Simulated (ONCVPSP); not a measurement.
# Building the ONCV potential for Tb (Z = 65) (LDA (Perdew-Wang 92), scalar-relativistic).

The input file (ONCVPSP 4.0.1):

```
# ATOM AND REFERENCE CONFIGURATION
# atsym  z   nc   nv     iexc    psfile
  Tb 65.00   11    2  -001012      upf
#
#   n    l    f
    1    0    2.00
    2    0    2.00
    2    1    6.00
    3    0    2.00
    3    1    6.00
    3    2   10.00
    4    0    2.00
    4    1    6.00
    4    2   10.00
    5    0    2.00
    5    1    6.00
    4    3    9.00
    6    0    1.00
#
# PSEUDOPOTENTIAL AND OPTIMIZATION
# lmax
    3
#
#   l,   rc,      ep,       ncon, nbas, qcut
    0    2.45    0.00    4    9    2.40
    1    2.30    0.17    4    8    3.00
    2    2.65    0.10    4    7    3.20
    3    0.80    0.00    4    9   18.80
#
# LOCAL POTENTIAL
# lloc, lpopt,  rc(5),   dvloc0
    4    5    0.55    6.00
#
# VANDERBILT-KLEINMAN-BYLANDER PROJECTORs
# l, nproj, debl
    0    2    3.70
    1    2    3.30
    2    3    1.20
    3    1    0.30
#
# MODEL CORE CHARGE
# icmod, fcfact, rcfact
    3    2.25    1.20
#
# LOG DERIVATIVE ANALYSIS
# epsh1, epsh2, depsh
   -2.00    5.00    0.02
#
# OUTPUT GRID
# rlmax, drl
    6.00    0.01
#
# TEST CONFIGURATIONS
# ncnf
    4
# nvcnf
#   n    l    f
    2
    4    3    9.00
    6    0    2.00
#
    2
    4    3    9.00
    6    0    0.00
#
    2
    4    3    8.00
    6    0    0.00
#
    3
    4    3    8.00
    6    0    1.00
    5    2    1.00
#
```

Command:

```bash
oncvpsp.x < Tb.dat > Tb.out
```

Resulting log (shortened: citation, most of the input echo, consistency checks and plot data are left out):

```
ONCVPSP  (Optimized Norm-Conservinng Vanderbilt PSeudopotential)
scalar-relativistic version 4.0.1

#   n    l    f        energy (Ha)
    1    0    2.00    -1.9043613E+03
    2    0    2.00    -3.1591917E+02
    2    1    6.00    -2.8086362E+02
    3    0    2.00    -7.0231459E+01
    3    1    6.00    -5.9421385E+01
    3    2   10.00    -4.5308247E+01
    4    0    2.00    -1.4078030E+01
    4    1    6.00    -1.0517256E+01
    4    2   10.00    -5.6300609E+00
    5    0    2.00    -1.9891040E+00
    5    1    6.00    -1.1548594E+00
    4    3    9.00    -3.5544353E-01
    6    0    1.00    -3.3091139E-01

Reference configufation results
  iterations    41
  all-electron total energy (Ha)   -1.17009822D+04

Begin loop to  construct optimized pseudo wave functions
and semi-local pseudopoentials for all angular momenta

   Wellstate for l =  0  n =  9
     eigenvalue =   3.3691
     asymptotic potential =   3.8691
     half-point radius =  4.5148

Calculating optimized projector #   1

 for l=   0

    Fraction of norm inside rc  0.130035
    Optimizing pswf for qcut=   2.40 a_B^-1,  ecut=   2.88 Ha

optimize: ERROR ps0norm > uunorm, code will stop
```

The run stopped because the continuity conditions at rc already need more norm inside rc than the all-electron wave has, so norm conservation cannot be met.

The run took about 0.73 s on one core of a shared server CPU.
